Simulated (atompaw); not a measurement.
## Logarithmic derivatives: Ac (Z = 89), PAW (atompaw)

```json
{"Element": "Ac (Z = 89)", "Generator": "atompaw 4.2.0.5", "Type": "PAW", "Functional": "PBEsol", "Relativity": "scalar-relativistic", "Frozen core": "[Xe] 4f14 5d10", "Valence charge": "11", "Reference configuration": "6s2 6p6 6d1 7s2 7p0", "Partial waves": "6s (bound): rc 2.75 bohr; 7s (bound): rc 2.30 bohr; 6p (bound): rc 2.25 bohr; 7p (bound, empty): rc 3.00 bohr; 6d (bound): rc 3.00 bohr; 6d channel at 0.3 Ry: rc 3.00 bohr; 5f channel at 0.05 Ry: rc 3.00 bohr", "Local potential": "bessel scheme, radius 2.85 bohr", "Core correction": "smooth core density matched at 2.10 bohr", "Augmentation charge": "besselshape compensation charge, radius 2.55 bohr; PAW radius 3.00 bohr; waves and projectors: custom polynom vanderbiltortho"}
```

The phase is arctan(r·u′/u) with u = r·R(r), unwrapped; energies in Ry, scanned from -5 to 5 Ry. A pole is an energy at which the radial function vanishes at the test radius. The pseudo phase is shifted by a multiple of π to meet the all-electron one at the reference energy, and phase errors are pseudo minus all-electron; the curves can meet again beyond the range given. Levels narrower than the energy grid can be missing from the lists of poles.

Problem. For each channel, where are the poles, and over which energies does the pseudopotential scatter like the atom?

Solution.

```csv
channel,radius (bohr),reference energy (Ry),"poles, all-electron","poles, pseudo",unbroken range about the reference energy with phases within 0.05 rad,phase error 1 Ry above the reference energy (rad)
s,3.01,-0.29,"-2.88, 3.03","-2.88, 2.44",below 2.4,-0.033
p,3.01,-0.09,"-1.12, 4.82","-1.12, 4.71",the whole range,-0.000
d,3.01,-0.17,1.14,1.14,below 3.6,-0.000
f,3.01,0.05,"0.25, 4.32",0.30,0.0 to 0.4,+0.178
```

Phases in the f channel:

```json
{"E (Ry)": "-5.00", "all-electron": "1.427", "pseudo": "1.433"}
{"E (Ry)": "-4.76", "all-electron": "1.423", "pseudo": "1.430"}
{"E (Ry)": "-4.52", "all-electron": "1.420", "pseudo": "1.427"}
{"E (Ry)": "-4.28", "all-electron": "1.416", "pseudo": "1.423"}
{"E (Ry)": "-4.04", "all-electron": "1.411", "pseudo": "1.420"}
{"E (Ry)": "-3.80", "all-electron": "1.407", "pseudo": "1.416"}
{"E (Ry)": "-3.56", "all-electron": "1.402", "pseudo": "1.412"}
{"E (Ry)": "-3.32", "all-electron": "1.396", "pseudo": "1.407"}
{"E (Ry)": "-3.08", "all-electron": "1.390", "pseudo": "1.403"}
{"E (Ry)": "-2.84", "all-electron": "1.383", "pseudo": "1.397"}
{"E (Ry)": "-2.60", "all-electron": "1.375", "pseudo": "1.391"}
{"E (Ry)": "-2.36", "all-electron": "1.366", "pseudo": "1.384"}
{"E (Ry)": "-2.12", "all-electron": "1.356", "pseudo": "1.376"}
{"E (Ry)": "-1.88", "all-electron": "1.343", "pseudo": "1.367"}
{"E (Ry)": "-1.64", "all-electron": "1.329", "pseudo": "1.356"}
{"E (Ry)": "-1.40", "all-electron": "1.310", "pseudo": "1.342"}
{"E (Ry)": "-1.16", "all-electron": "1.285", "pseudo": "1.323"}
{"E (Ry)": "-0.92", "all-electron": "1.250", "pseudo": "1.297"}
{"E (Ry)": "-0.68", "all-electron": "1.194", "pseudo": "1.254"}
{"E (Ry)": "-0.44", "all-electron": "1.081", "pseudo": "1.165"}
{"E (Ry)": "-0.20", "all-electron": "0.669", "pseudo": "0.823"}
{"E (Ry)": "0.04", "all-electron": "-1.131", "pseudo": "-1.130"}
{"E (Ry)": "0.28", "all-electron": "-1.594", "pseudo": "-1.557"}
{"E (Ry)": "0.52", "all-electron": "-1.732", "pseudo": "-1.659"}
{"E (Ry)": "0.76", "all-electron": "-1.822", "pseudo": "-1.710"}
{"E (Ry)": "1.00", "all-electron": "-1.909", "pseudo": "-1.745"}
{"E (Ry)": "1.24", "all-electron": "-2.022", "pseudo": "-1.774"}
{"E (Ry)": "1.48", "all-electron": "-2.197", "pseudo": "-1.801"}
{"E (Ry)": "1.72", "all-electron": "-2.526", "pseudo": "-1.829"}
{"E (Ry)": "1.96", "all-electron": "-3.145", "pseudo": "-1.858"}
{"E (Ry)": "2.20", "all-electron": "-3.808", "pseudo": "-1.892"}
{"E (Ry)": "2.44", "all-electron": "-4.178", "pseudo": "-1.932"}
{"E (Ry)": "2.68", "all-electron": "-4.366", "pseudo": "-1.982"}
{"E (Ry)": "2.92", "all-electron": "-4.475", "pseudo": "-2.046"}
{"E (Ry)": "3.16", "all-electron": "-4.546", "pseudo": "-2.131"}
{"E (Ry)": "3.40", "all-electron": "-4.597", "pseudo": "-2.250"}
{"E (Ry)": "3.64", "all-electron": "-4.635", "pseudo": "-2.423"}
{"E (Ry)": "3.88", "all-electron": "-4.667", "pseudo": "-2.680"}
{"E (Ry)": "4.12", "all-electron": "-4.693", "pseudo": "-3.036"}
{"E (Ry)": "4.36", "all-electron": "-4.717", "pseudo": "-3.436"}
{"E (Ry)": "4.60", "all-electron": "-4.739", "pseudo": "-3.775"}
{"E (Ry)": "4.84", "all-electron": "-4.760", "pseudo": "-4.013"}
```

Time and hardware: the atompaw run behind this took 35 s on one thread (processor not recorded).
